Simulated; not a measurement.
A set of 12 reactions (ligand exchange), with CCSD(T)/CBS values in kJ/mol:

```tsv
reaction	ΔE
`C[Si](N)(O)S` + H₂S → `N[Si](O)(S)S` + CH₄	-66.7
`CBC[SiH2]S` + `O[SiH3]` → `[SiH3]O[SiH2]S` + `CBC`	-100.4
`O[SiH2][SiH](F)F` + NH₃ → `N[SiH](F)[SiH2]O` + H–F	74.9
`[SiH3]C[SiH2]Cl` + `NCS` → `[SiH3]NCS` + `C[SiH2]Cl`	-46.6
`[Cl][SnH]([Cl])[GeH3]` + `CN[SiH2]O` → `C[N]([GeH3])[SiH2]O` + `[Cl][SnH2][Cl]`	48.2
`C[Si](O)(O)S` + HCl → `C[Si](O)(O)Cl` + H₂S	-47.8
`O[Si](F)(F)Br` + HBr → `O[Si](F)(Br)Br` + H–F	55.1
`O[SiH2][SiH](F)F` + `CN[SiH2]O` → `CN([SiH2]O)[SiH](F)F` + `O[SiH3]`	-109.8
`[BH2][Ga]([CH3])[BH]O` + `BCS` → `BCSBO` + `[BH2][GaH][CH3]`	-134.2
`C[Si](C)(C)[O][Sn]([F])([F])[F]` + HCl → `[F][Sn]([F])([F])[Cl]` + `C[Si](C)(C)O`	-28.5
`F[SiH](S)[O][GaH2]` + `[OH][GeH3]` → `F[SiH](S)[O][GeH3]` + `[OH][GaH2]`	13.8
`[F][GaH][CH2][GaH2]` + `B1CN1` → `[GaH2][N]1BC1` + `[CH3][GaH][F]`	-41.5
```

Isolated molecules relaxed with PBE0-D4/def2-TZVP; ΔE leaves out vibrations. CCSD(T)/CBS is the MP2 limit (def2-TZVPP, def2-QZVPP) plus CCSD(T) − MP2 in def2-TZVPP, frozen cores. This one scheme is used for every species. Functionals use def2-TZVPP. B3LYP here is the variant with VWN-RPA as its local correlation; programs differ in this. Elements past krypton have def2 core potentials. For Br, Ga, Ge, Sn outer-core shells are correlated without core-valence functions, which leaves a few kJ/mol of doubt a bond. Scalar relativity is left out up to krypton. Each species was taken in one conformer, which may not be the lowest. Close contacts that the SMILES don't draw, and that count in the energies: S···B 2.14 Å in `BCSBO`; Ga···S 2.65 Å in `F[SiH](S)[O][GaH2]`; Ga···F 2.19 Å in `[F][GaH][CH2][GaH2]`.

(1) Give the mean, mean absolute and largest difference (level minus CCSD(T)/CBS, kJ/mol) for: r2SCAN-D4, PBE0-D4, B3LYP-D4, ωB97M-V, PBE, r2SCAN, PBE0, B3LYP, MP2/def2-TZVPP, SCS-MP2/def2-TZVPP, CCSD/def2-TZVPP, CCSD(T)/def2-TZVPP, MP2/CBS(def2), CCSD/CBS(def2). (Best estimate.)

The largest T1 diagnostic in the set is 0.015, for `[OH][GaH2]` (customary mark 0.02).

CCSD(T)/CBS is a level of theory with its own doubt, and the functionals carry their triple-zeta basis error, so these figures describe this set and don't rank the functionals.

Answers

(1) Computed: 
```json
{"level": "r2SCAN-D4", "mean": "-0.2", "mean absolute": "5.1", "largest": "-15.5"}
{"level": "PBE0-D4", "mean": "0.9", "mean absolute": "6.7", "largest": "16.8"}
{"level": "B3LYP-D4", "mean": "-0.6", "mean absolute": "4.6", "largest": "8.5"}
{"level": "ωB97M-V", "mean": "-0.4", "mean absolute": "2.6", "largest": "-8.7"}
{"level": "PBE", "mean": "2.9", "mean absolute": "8.1", "largest": "31.0"}
{"level": "r2SCAN", "mean": "-0.1", "mean absolute": "5.6", "largest": "-15.0"}
{"level": "PBE0", "mean": "1.3", "mean absolute": "6.1", "largest": "20.9"}
{"level": "B3LYP", "mean": "0.3", "mean absolute": "9.5", "largest": "-15.9"}
{"level": "MP2/def2-TZVPP", "mean": "-3.3", "mean absolute": "4.1", "largest": "-14.3"}
{"level": "SCS-MP2/def2-TZVPP", "mean": "-2.5", "mean absolute": "4.3", "largest": "-11.2"}
{"level": "CCSD/def2-TZVPP", "mean": "0.1", "mean absolute": "4.1", "largest": "11.0"}
{"level": "CCSD(T)/def2-TZVPP", "mean": "0.0", "mean absolute": "2.4", "largest": "-9.7"}
{"level": "MP2/CBS(def2)", "mean": "-3.3", "mean absolute": "4.1", "largest": "-13.2"}
{"level": "CCSD/CBS(def2)", "mean": "0.1", "mean absolute": "2.8", "largest": "7.8"}
```

Wall-clock times of runs on species here (2 to 18 atoms): PBE0-D4/def2-TZVPP single point (42 runs), 0.15 to 9 s each on 2 to 4 threads, plus one NVIDIA H100 GPU for 3 of the runs; r2SCAN-D4/def2-TZVPP single point (42 runs), 0.45 to 13 s each on 2 to 4 threads, plus one NVIDIA H100 GPU for 3 of the runs; CCSD(T)/def2-QZVPP single point (10 runs), 0.75 s to 8.6 min each on 2 to 4 threads, plus one NVIDIA H100 GPU for 2 of the runs; wB97M-V/def2-TZVPP single point (42 runs), 0.55 to 30 s each on 2 to 4 threads, plus one NVIDIA H100 GPU for 3 of the runs; PBE0-D4/def2-TZVP relaxation (42 runs), 0.6 s to 2.4 min each on 2 to 4 threads, plus one NVIDIA H100 GPU for 4 of the runs; PBE0-D4/def2-TZVP vibrational analysis (36 runs), 1.2 s to 4.5 min each on 2 to 4 threads, plus one NVIDIA H100 GPU for one of the runs. They ran on various AMD EPYC, Arm Neoverse and Intel Xeon processors (where recorded). Some hosts and some GPUs were shared, and the program was a development build.
